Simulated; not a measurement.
Lr84+, 19 electrons, occupied as [Ar] 3d1. All-electron calculation, Dirac Kohn-Sham, relativistic LDA (MacDonald-Vosko exchange, VWN5 correlation), spin-unpolarised, spherical densities, finite nucleus; open shells fill j = l - 1/2 first; Fermi nuclear charge, rms radius 5.95 fm (estimated from 0.836 A^(1/3) + 0.57 fm). Program: a radial shooting solver on a logarithmic mesh with Libxc functionals.

Normalised radial functions P(r) = r R(r) (large component), r in bohr:

r	2p1/2	2p3/2
0.0005426	0.2204	0.0104
0.0007532	0.2880	0.0190
0.001037	0.3743	0.0338
0.001429	0.4889	0.0600
0.001967	0.6434	0.1057
0.002709	0.8541	0.1842
0.003761	1.1509	0.3210
0.005179	1.5452	0.5412
0.007132	2.0667	0.8885
0.009822	2.7211	1.4065
0.01353	3.4680	2.1183
0.01863	4.1807	2.9798
0.02586	4.6284	3.8365
0.03561	4.4925	4.3135
0.04904	3.6353	4.0722
0.06753	2.2797	3.0282
0.093	1.0039	1.6251
0.1291	0.2607	0.5398
0.1778	0.0353	0.0989
0.2448	0.0019	0.0078
0.3372	0.0000	0.0002

2p1/2: eigenvalue -36521 eV, 0 radial nodes, <r> = 0.0373 bohr, 90 % of the charge inside 0.0642 bohr. 2p3/2: eigenvalue -29726 eV, 0 radial nodes, <r> = 0.0488 bohr, 90 % of the charge inside 0.0794 bohr.

Run time: the calculation behind this took 0.05 s on one thread (processor not recorded).
